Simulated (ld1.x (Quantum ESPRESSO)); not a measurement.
# Pseudopotential generation for europium (Eu): ultrasoft, LDA (PZ), scalar-relativistic.

- Element: Eu
- Generator: ld1.x (Quantum ESPRESSO) 7.5
- Type: ultrasoft
- Functional: LDA (PZ)
- Relativity: scalar-relativistic
- Frozen core: [Kr]
- Valence charge: 27
- Reference configuration: 4d10 4f7 5s2 5p6 5d0 6s2 6p0
- Partial waves: 5s (bound): rcut 2.15, rcutus 2.80 bohr; 6s (bound): rcut 2.15, rcutus 2.80 bohr; 5p (bound): rcut 2.15, rcutus 2.65 bohr; 6p (bound, empty): rcut 2.15, rcutus 2.65 bohr; 4d (bound): rcut 1.05, rcutus 1.30 bohr; 5d (bound, empty): rcut 1.05, rcutus 1.30 bohr; 4f (bound): rcut 1.10, rcutus 1.45 bohr; 4f channel at 2.2 Ry: rcut 1.10, rcutus 1.45 bohr
- Local potential: all-electron potential smoothed inside 1.35 bohr (lloc = -2)
- Core correction: none
- Augmentation charge: PSQ, radius 0.85 bohr

(1) Is the overlap operator S = 1 + Σ q|β⟩⟨β| positive definite (Bessel basis up to 400 Ry)?

## Answers

(1) No: its lowest eigenvalue is -0.167, in the p channel, so the generalised eigenproblem breaks down once the basis is large enough.

Its largest configuration-test error is -6.1 meV (4d10 4f7 5s2 5p6 5d0 6s0 6p0). Test run stopped at test 3 of 9 (negative rho).

The ghost test of this file was not conclusive. Its overlap operator is not positive definite in a basis up to 400 Ry (lowest eigenvalue p -0.17), so the file is unfit for use: the generalised eigenproblem breaks down once the basis is large enough, and its test numbers describe a broken file.

Timing: the calculation behind this took 1.6 s (wall time) on one thread (processor not recorded).
